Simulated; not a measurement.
Basis sets compared for MnN tetracyanoporphyrin (C₂₄H₈MnN₉). The state is a singlet with charge 0. Geometry r2SCAN-D4/def2-SVP. The program on 2 threads of AMD EPYC 7R13 on a shared host and a share (18 GiB) of an NVIDIA H100 80GB HBM3; times are rough, and most runs start from earlier orbitals.

```
atom   x (Å)   y (Å)   z (Å)
  N1   3.563  -0.735  -4.799
  C2   2.873  -0.594  -3.870
  C3   2.028  -0.424  -2.731
  C4   2.639  -0.180  -1.494
  C5   4.066  -0.116  -1.313
  C6   4.272   0.129   0.013
  C7   2.967   0.211   0.616
  N8   1.972   0.012  -0.309
  C9   2.762   0.447   1.981
 C10   3.912   0.641   2.806
 N11   4.851   0.797   3.479
 C12   1.503   0.493   2.594
 C13   1.315   0.698   4.006
 C14  -0.032   0.674   4.220
 C15  -0.641   0.454   2.935
 N16   0.303   0.334   1.945
 C17  -2.026   0.362   2.742
 C18  -2.870   0.520   3.884
 N19  -3.559   0.647   4.815
 C20  -2.636   0.110   1.507
 C21  -4.059  -0.021   1.337
 C22  -4.266  -0.266   0.012
 C23  -2.964  -0.280  -0.604
 N24  -1.970  -0.059   0.318
 C25  -2.759  -0.510  -1.970
 C26  -3.909  -0.716  -2.793
 N27  -4.847  -0.885  -3.463
 C28  -1.500  -0.565  -2.581
 C29  -1.308  -0.841  -3.981
 C30   0.038  -0.817  -4.195
 C31   0.645  -0.526  -2.922
 N32  -0.301  -0.383  -1.936
 H33   4.800  -0.251  -2.106
 H34   5.213   0.240   0.549
 H35   2.119   0.834   4.727
 H36  -0.578   0.786   5.156
 H37  -4.791   0.060   2.140
 H38  -5.204  -0.431  -0.515
 H39  -2.110  -1.033  -4.692
 H40   0.587  -0.985  -5.121
Mn41  -0.017   0.357  -0.063
 N42  -0.083   1.811  -0.322
```

Single mean-field runs in def2-SVP, def2-TZVP are fitted with def2-universal-jkfit. The restricted singlet is unstable towards broken spin symmetry in Hartree–Fock (as tested in another run); at PBE-D4/def2-SVP, PBE-D4/def2-TZVP, PBE0-D4/def2-SVP, PBE0-D4/def2-TZVP this wasn't settled.

Binding counts from free atoms (N quartet, C triplet, H doublet, Mn sextet) in the same basis, without a counterpoise term.

```csv
level,functions,energy (Eh),HOMO (eV),LUMO (eV),binding per atom (eV),wall time
PBE-D4/def2-SVP (with forces),533,-2560.2338,-5.48,-4.46,6.13,4.9 s
PBE0-D4/def2-SVP,533,-2560.1904,-7.06,-4.06,5.84,3.9 s
```

Question: Estimate the rows for PBE-D4/def2-TZVP, PBE0-D4/def2-TZVP.

Answer: 
```
            level  functions  energy (Eh)  HOMO (eV)  LUMO (eV)  binding per atom (eV)  wall time
 PBE-D4/def2-TZVP       1116   -2561.8980      -5.62      -4.58                   6.02        6 s
PBE0-D4/def2-TZVP       1116   -2561.8478      -7.08      -4.12                   5.74        8 s
```
